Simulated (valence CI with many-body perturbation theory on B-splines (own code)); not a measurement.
**At LXXII: key properties**

Method: configuration interaction combined with many-body perturbation theory (CI+MBPT): four valence electrons over a frozen Dirac-Fock core [Ne], a basis of 11 s, 11 p, 9 d, 7 f, 5 g, 2 h, 1 i functions for each j, with the one-electron correlation potential Σ1 (screened to all orders), the two-electron term Σ2, the three-electron term Σ3, Breit, model QED; selected single and double excitations, second order for the rest (own B-spline code, finite nucleus).

No measured spectrum was set against this ion. As an estimate, large intervals hold to a few tenths of a per cent, small ones and those within an open d or f shell to about a per cent.

Levels are named by their leading jj configuration (3d3/2^4 stands for four electrons in 3d with j = 3/2), which in mixed levels can hold well under half, so a name can repeat and another be missing.

Rates and lifetimes use the calculated energies. Strong lines usually hold to 10 to 20 %, long lifetimes can be off by a factor of two.

(1) What is the ground level?

(2) Name the longest-lived excited levels whose lifetime is computed, and their main decay.

(3) Where does the other parity begin?

(4) What is the ionisation energy?

(5) How well does LS coupling describe the low levels?

(6) What are the static dipole polarisabilities of the lowest levels?

Results:

(1) (3s^2 3p1/2^2) J=0, composition 68 % 3s²3p² ³P + 32 % 3s²3p² ¹S.

(2) (3s^2 3p1/2 3p3/2) J=2 at 700.7 eV lives 15.1 ns, mostly by E2 to (3s^2 3p1/2^2) J=0; (3s^2 3p1/2 3p3/2) J=1 at 690.0 eV lives 499 ps, mostly by M1 to (3s^2 3p1/2^2) J=0.

(3) At (3s 3p1/2^2 3p3/2) J=2, 903.2 eV.

(4) 9329.1 eV; NIST lists 9330 ± 60 eV (theoretical).

(5) Among the lowest 20 levels the leading LS term, summed over configurations, holds 58 % on average. For single configurations the figures are 55 % in LS and 93 % in jj coupling. Terms mix most in the J = 2 level at 1360.5 eV, where the leading one holds 26 %.

(6) (3s^2 3p1/2^2) J=0 0.00100 bohr³, of which the core gives 2.33e-05.

Time and hardware: the calculation behind this took 3.5 min on one thread of Arm Neoverse V1. The host was shared with other jobs.
